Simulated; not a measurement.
Species: the tellurium ion Te0.5+. Configuration: [Kr] 4d10 5s2 5p(up 2.5, down 1) (fractional occupations, a model configuration). Method: scalar-relativistic Kohn-Sham, LDA (Slater exchange, Perdew-Wang correlation), spin-polarised, spherical densities, point nucleus; computed with a radial shooting solver on a logarithmic mesh with Libxc functionals.

Normalised radial functions P(r) = r R(r), r in bohr:

```
   r/bohr * 5p up (the largest magnitude, 0.701, reaches the edge; | marks zero)
 0.001111                             *
 0.001482                             *
 0.001976                             *
 0.002636                             *
 0.003516                             *
 0.004727                             *
 0.006304                             *
 0.008408                             |*
  0.01121                             |*
  0.01496                             |*
  0.01995                             | *
  0.02661                             |  *
  0.03549                             |   *
  0.04733                             |    *
  0.06313                             |    *
   0.0842                             |   *
   0.1132                             |*
    0.151                         *   |
   0.2014                      *      |
   0.2686                      *      |
   0.3583                            *|
   0.4778                             |       *
   0.6373                             |            *
     0.85                             |      *
    1.134                      *      |
    1.512         *                   |
    2.033  *                          |
    2.711     *                       |
    3.616             *               |
    4.823                      *      |
    6.433                           * |
     8.58                             *
```

5p up: eigenvalue -10.236 eV, 3 radial nodes at r = 0.122, 0.372, 0.998 bohr, <r> = 2.55 bohr, 90 % of the charge inside 3.81 bohr.

The run behind this took 0.28 s of wall time on one thread (processor not recorded).
